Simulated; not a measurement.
Values are calculated unless marked as measured or tabulated.
Fr, 87 electrons, occupied as [Rn] 7s1.

Level of theory: non-relativistic Kohn-Sham, TPSS, spin-polarised, spherical densities, point nucleus; open shells are filled with parallel spins first (spin-orbit coupling, left out, can overturn this in heavy ions); meta-GGA in the generalised Kohn-Sham scheme; relativity is left out, which matters for an element this heavy (a radial shooting solver on a logarithmic mesh with Libxc functionals).

Energy parts (eV):
total: -611691.85
kinetic: 611560.14
electron-nucleus: -1452870.04
Hartree: 240441.76
exchange-correlation: -10823.71

Orbitals (lengths in bohr, moments of r in powers of bohr; <r^-3> diverges for s and p1/2; r(max) is where P^2 peaks):
1s up: occ. 1; eigenvalue (eV) -89448.79; r(max) 0.01154
1s down: occ. 1; eigenvalue (eV) -89448.79; r(max) 0.01154
2s up: occ. 1; eigenvalue (eV) -15299.62; r(max) 0.06254
2s down: occ. 1; eigenvalue (eV) -15299.62; r(max) 0.06254
2p up: occ. 3; eigenvalue (eV) -14765.33; r(max) 0.04845; <r^-3> 23600
2p down: occ. 3; eigenvalue (eV) -14765.33; r(max) 0.04845; <r^-3> 23600
3s up: occ. 1; eigenvalue (eV) -3758.747; r(max) 0.1697
3s down: occ. 1; eigenvalue (eV) -3758.746; r(max) 0.1697
3p up: occ. 3; eigenvalue (eV) -3501.595; r(max) 0.1592; <r^-3> 5269
3p down: occ. 3; eigenvalue (eV) -3501.593; r(max) 0.1592; <r^-3> 5269
3d up: occ. 5; eigenvalue (eV) -3023.132; r(max) 0.1245; <r^-3> 951.6
3d down: occ. 5; eigenvalue (eV) -3023.131; r(max) 0.1245; <r^-3> 951.6
4s up: occ. 1; eigenvalue (eV) -898.2166; r(max) 0.3731
4s down: occ. 1; eigenvalue (eV) -898.2148; r(max) 0.3731
4p up: occ. 3; eigenvalue (eV) -782.1600; r(max) 0.3706; <r^-3> 1313
4p down: occ. 3; eigenvalue (eV) -782.1580; r(max) 0.3706; <r^-3> 1313
4d up: occ. 5; eigenvalue (eV) -567.3665; r(max) 0.3596; <r^-3> 215.0
4d down: occ. 5; eigenvalue (eV) -567.3643; r(max) 0.3596; <r^-3> 215.0
4f up: occ. 7; eigenvalue (eV) -273.2604; r(max) 0.3107; <r^-3> 52.59
4f down: occ. 7; eigenvalue (eV) -273.2577; r(max) 0.3107; <r^-3> 52.59
5s up: occ. 1; eigenvalue (eV) -178.3751; r(max) 0.7883
5s down: occ. 1; eigenvalue (eV) -178.3699; r(max) 0.7883
5p up: occ. 3; eigenvalue (eV) -136.2091; r(max) 0.8189; <r^-3> 279.7
5p down: occ. 3; eigenvalue (eV) -136.2029; r(max) 0.8189; <r^-3> 279.8
5d up: occ. 5; eigenvalue (eV) -64.5498; r(max) 0.9012; <r^-3> 35.88
5d down: occ. 5; eigenvalue (eV) -64.5386; r(max) 0.9012; <r^-3> 35.89
6s up: occ. 1; eigenvalue (eV) -23.0319; r(max) 1.784
6s down: occ. 1; eigenvalue (eV) -22.9885; r(max) 1.784
6p up: occ. 3; eigenvalue (eV) -12.8060; r(max) 1.998; <r^-3> 36.01
6p down: occ. 3; eigenvalue (eV) -12.7477; r(max) 1.997; <r^-3> 36.14
7s up: occ. 1; eigenvalue (eV) -2.0349; r(max) 5.578

The highest occupied level is 7s up at -2.035 eV. The spin density at the nucleus is 3.453 e/bohr^3 (1s 0.010, 2s 0.004, 3s 0.002, 4s 0.001, 5s 0.003, 6s -0.063, 7s 3.497). Summed over all electrons, <r^2> = 114.0 bohr^2, which gives a Langevin (diamagnetic) susceptibility term of -90.3 x 10^-6 cm^3/mol.

Time and hardware: the calculation behind this took 0.21 s of wall time on one thread (processor not recorded).
